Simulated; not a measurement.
Input (B3LYP-D3(BJ)/def2-TZVP):

Input:
```yaml
crystal:
  periodic: [false, false, false]
  atoms:
    - {symbol: C, position_ang: [1.26199565, 0.22149053, 0.07087413]}
    - {symbol: C, position_ang: [-0.20643760, 0.39586867, 0.22745525]}
    - {symbol: C, position_ang: [-1.32986841, 0.99629225, 0.61906935]}
    - {symbol: C, position_ang: [-1.39421202, -0.37659303, -0.17527188]}
    - {symbol: H, position_ang: [1.61811413, -0.70203443, 0.55701310]}
    - {symbol: H, position_ang: [1.55489593, 0.15724685, -0.99019348]}
    - {symbol: H, position_ang: [1.81145446, 1.06200363, 0.51551117]}
    - {symbol: H, position_ang: [-1.64191567, -1.33088269, 0.33278713]}
    - {symbol: H, position_ang: [-1.70212258, -0.41743574, -1.24005326]}
basis:
  gaussian:
    orbitals: def2-TZVP
hamiltonian:
  xc: b3lyp
  dispersion: d3bj
total_charge: -1
relax: {f_tol: 0.002, max_steps: 150}
```

End of the output:

```
mean field evaluation 64: about -4227.9050 eV, gradient 7.4e-3 eV
mean field -4227.90500867 eV, -155.3726432919 hartree, gradient 2.2e-5 eV, S^2 0.000000; 1 other end points of the search recorded, 0 dependent functions left out
the calculation of the forces begins
reference -4227.90524707 eV, -155.3726520529 hartree; 15, 15 occupied and 139, 139 virtual orbitals, 940 factors
Total energy: -4228.15472567 eV, -155.3818202223 hartree
Atom 0 at     1.281672     0.227445     0.073041 Å, force    -0.000374     0.000082     0.000054 eV/Å
Atom 1 at    -0.195088     0.309768     0.174225 Å, force     0.000330    -0.000348    -0.000176 eV/Å
Atom 2 at    -1.229543     0.996556     0.603757 Å, force    -0.000237    -0.000046    -0.000087 eV/Å
Atom 3 at    -1.404849    -0.421076    -0.198324 Å, force    -0.000003     0.000284     0.000021 eV/Å
Atom 4 at     1.680466    -0.678318     0.554231 Å, force     0.000071     0.000035     0.000160 eV/Å
Atom 5 at     1.624469     0.193584    -0.972114 Å, force     0.000073    -0.000030     0.000043 eV/Å
Atom 6 at     1.754721     1.095947     0.551782 Å, force     0.000067    -0.000052    -0.000117 eV/Å
Atom 7 at    -1.741123    -1.309383     0.355145 Å, force     0.000206    -0.000109    -0.000026 eV/Å
Atom 8 at    -1.798821    -0.408566    -1.224552 Å, force    -0.000133     0.000185     0.000128 eV/Å
Dipole moment:     0.867572    -0.489111    -0.310764 e Å
```
